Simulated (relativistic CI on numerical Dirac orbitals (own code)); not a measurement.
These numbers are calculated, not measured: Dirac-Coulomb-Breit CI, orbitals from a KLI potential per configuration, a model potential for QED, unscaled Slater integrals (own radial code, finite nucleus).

The strongest absorption lines from the ground level of an ion, among the configurations computed and to levels below about 547 eV (vacuum wavelength in Å, gf): 30.526 (0.61), 30.977 (2.4), 42.087 (4.2), 42.103 (3), 42.137 (6.7), 51.451 (1.2), 69.907 (5.7), 71.201 (2.8).

Q: Which ion is it?
A. Bk30+
B. Lr36+
C. Sg39+
D. Lr38+

A: B. Lr36+ has 67 electrons and the ground level 4f14.5s2.5p5 2P°_3/2; the strongest line goes to 4f14.5s2.5p4.5d 2D_5/2. The pattern of lines fixes the number of electrons, and along that sequence the line energies rise steadily with the charge (about as its square where n changes within one kind of shell, about linearly where n is kept but much faster in heavy ions where fine structure, which grows about as Z⁴, sets the gap, and irregularly where shells cross), which fixes Z. Configurations outside the model, such as inner-shell arrays, can give stronger lines. At this charge energies of transitions that change n are usually good to better than 1 %, and those within a shell (Δn = 0) to a few per cent.

LS names give the leading component of a level, which can be under half, so a name can repeat, a term be missing and a line seem to break the LS rules.

Time and hardware: the run behind this took 1.7 s (wall time) on one thread of Arm Neoverse N1. The host was shared, so the time is rough.
